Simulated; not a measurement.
All-electron atom: Pr3+ in [Xe] 4f1 5d1 (not the ground configuration).

Calculated with a radial shooting solver on a logarithmic mesh with Libxc functionals: non-relativistic Kohn-Sham, PBE, spin-polarised, spherical densities, point nucleus; open shells are filled with parallel spins first (spin-orbit coupling, left out, can overturn this in heavy ions); relativity is left out, which matters for an element this heavy.

Energy parts (Ry):
| part | energy |
|---|---|
| total | -17843.5075 |
| kinetic | 17837.8769 |
| electron-nucleus | -42120.8131 |
| Hartree | 6853.4589 |
| exchange-correlation | -414.0302 |

Orbitals (lengths in bohr, moments of r in powers of bohr; r(90%) holds 90 % of the orbital's charge):
orbital	occ.	eigenvalue (Ry)	r(90%)
1s up	1	-2920.305	0.0457
1s down	1	-2920.305	0.0457
2s up	1	-458.1718	0.169
2s down	1	-458.1674	0.169
2p up	3	-433.9255	0.151
2p down	3	-433.9224	0.151
3s up	1	-101.0990	0.420
3s down	1	-101.0681	0.420
3p up	3	-90.56772	0.414
3p down	3	-90.53901	0.414
3d up	5	-70.95128	0.387
3d down	5	-70.92868	0.387
4s up	1	-22.21324	0.932
4s down	1	-22.14251	0.932
4p up	3	-18.23782	0.969
4p down	3	-18.16719	0.969
4d up	5	-11.23884	1.07
4d down	5	-11.16812	1.07
4f up	1	-3.01031	1.50
4f down	0	-2.93871	1.50
5s up	1	-4.80407	2.15
5s down	1	-4.73448	2.15
5p up	3	-3.66559	2.39
5p down	3	-3.59536	2.39
5d up	1	-1.96898	3.21
5d down	0	-1.90172	3.23

The highest occupied level is 5d up at -26.789 eV. The configuration is held as typed, so some empty levels lie below it. Virial ratio -V/T = 2.00032. The electron density at the nucleus is 1.457e+05 e/bohr^3. The spin density at the nucleus is -0.6442 e/bohr^3 (1s -0.0017, 2s -0.0848, 3s -0.6477, 4s 0.1554, 5s -0.0653). Summed over all electrons, <r^2> = 41.46 bohr^2, which gives a Langevin (diamagnetic) susceptibility term of -32.8 x 10^-6 cm^3/mol.

Time and hardware: the calculation behind this took 0.15 s of wall time on one thread (processor not recorded).
